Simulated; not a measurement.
Input (HF/def2-TZVP):

Input:
```yaml
crystal:
  periodic: [false, false, false]
  atoms:
    - {symbol: Sc, position_ang: [-0.00000000, -0.00000000, -0.45833916]}
    - {symbol: O, position_ang: [0.00000000, 0.00000000, 1.20314028]}
basis:
  gaussian:
    orbitals: def2-TZVP
hamiltonian:
  xc: {name: HF}
magnetization: {spin_polarized: true, initial_magnetization: 1}
relax: {f_tol: 0.003, max_steps: 100}
```

End of the output:

```
relax step   3: F+E_penalty+E_count = -22712.03996076 eV  Δ(F+E_penalty+E_count) = -1.867e-4 eV  max|allowed force component| = 1.015e-3 eV/Å  Δτ_max = 0.0014 Å  (34 SCF iters, accepted)
integrals: 0.02 GiB planned
693 factors; integrals over basis functions are off by at most 5.3e-4 eV
mean field: 0.17 GiB planned
mean field evaluation 160: about -22709.9975 eV, gradient 2.3e-1 eV
mean field evaluation 192: about -22707.2881 eV, gradient 1.9e1 eV
mean field evaluation 224: about -22709.1481 eV, gradient 2.7e0 eV
mean field evaluation 256: about -22712.0355 eV, gradient 2.4e-1 eV
mean field -22712.03996076 eV, -834.6520737842 hartree, gradient 2.7e-5 eV, S^2 0.755237; 1 other end points of the search recorded, 0 dependent functions left out
the calculation of the forces begins
reference -22712.03996076 eV, -834.6520737842 hartree; 15, 14 occupied and 61, 62 virtual orbitals, 693 factors
Total energy: -22712.03996076 eV, -834.6520737842 hartree
Atom 0 at    -0.000000     0.000000    -0.454040 Å, force     0.000000    -0.000000    -0.001015 eV/Å
Atom 1 at     0.000000    -0.000000     1.198841 Å, force    -0.000000    -0.000000     0.001015 eV/Å
Dipole moment:     0.000000     0.000000    -1.026693 e Å
```

The spin state was set by rule; other spins were not relaxed.
